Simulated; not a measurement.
The numbers below are computed, except where a source is named.
The niobium ion Nb3+, 38 electrons, occupied as [Kr] 4d2.

Code: a radial shooting solver on a logarithmic mesh with Libxc functionals. Model: scalar-relativistic Kohn-Sham, PBE, spin-polarised, spherical densities, finite nucleus; open shells are filled with parallel spins first (spin-orbit coupling, left out, can overturn this in heavy ions); Fermi nuclear charge, rms radius 4.324 fm.

Energy parts (eV):
part                       energy
total                 -103891.076
kinetic                106969.879
electron-nucleus      -249117.917
Hartree                 41463.249
exchange-correlation    -3206.288

Orbitals (lengths in bohr, moments of r in powers of bohr):
orbital  occ.  eigenvalue (eV)      <r^4>
1s down     1        -18839.31  7.988e-06
1s up       1        -18839.30  7.988e-06
2s up       1        -2662.396   0.001493
2s down     1        -2662.163   0.001493
2p up       3        -2380.643   0.001071
2p down     3        -2380.472   0.001071
3s up       1        -470.3102    0.07868
3s down     1        -470.1893    0.07863
3p up       3        -378.2157    0.08772
3p down     3        -378.0798    0.08762
3d up       5        -227.7293     0.1001
3d down     5        -227.5142    0.09973
4s up       1         -89.5378      3.347
4s down     1         -88.1351      3.294
4p up       3         -65.3080      5.348
4p down     3         -63.7324      5.285
4d up       2         -31.3418      20.11
4d down     0         -29.6016      20.59

The highest occupied level is 4d up at -31.342 eV. Summed over all electrons, <r^2> = 25.18 bohr^2, which gives a Langevin (diamagnetic) susceptibility term of -19.9 x 10^-6 cm^3/mol. The spin density at the nucleus is -1.927 e/bohr^3 (1s -0.005, 2s -0.413, 3s 0.253, 4s -1.761). Spin moment in Bohr magnetons: 2.

Timing: the run behind this needed 0.14 s (wall time) on one thread (processor not recorded).
